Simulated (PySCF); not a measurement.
cyclobutene (C₄H₆), singlet, geometry from GFN2-xTB.

Here is a job for PySCF.
```python
from pyscf import gto, scf, dft

mol = gto.M(
    atom='''
C     0.00522404   -0.65803470    0.81160491
C     0.00258559    0.67078963    0.80110802
C    -0.00181609   -0.78077129   -0.68679068
C    -0.00489486    0.76981077   -0.69903932
H     0.01043100   -1.40624811    1.58354624
H     0.00479724    1.43111936    1.56113280
H    -0.89062366   -1.24422161   -1.11243761
H     0.88461218   -1.24076490   -1.12106160
H     0.87971347    1.22640274   -1.14055069
H    -0.89552237    1.22294603   -1.13192670
''',
    basis='6-31g*',
    verbose=3,
)

mf = dft.RKS(mol)
mf.xc = 'r2scan'
mf = mf.density_fit(auxbasis='def2-universal-jkfit')
mf.kernel()
```

Question: What total energy does DF-R2SCAN/6-31G* run with PySCF give?

Answer: -155.862201 Ha

Question: Give the dipole moment at the level DF-R2SCAN/6-31G*.

Answer: 0.16 D

Question: What number of basis functions does DF-R2SCAN/6-31G* give?

Answer: 68

Question: What HOMO-LUMO gap does DF-R2SCAN/6-31G* give?

Answer: 6.11 eV

Question: Estimate the nuclear repulsion energy that DF-R2SCAN/6-31G* returns for this input.

Answer: 114.1773 Eh
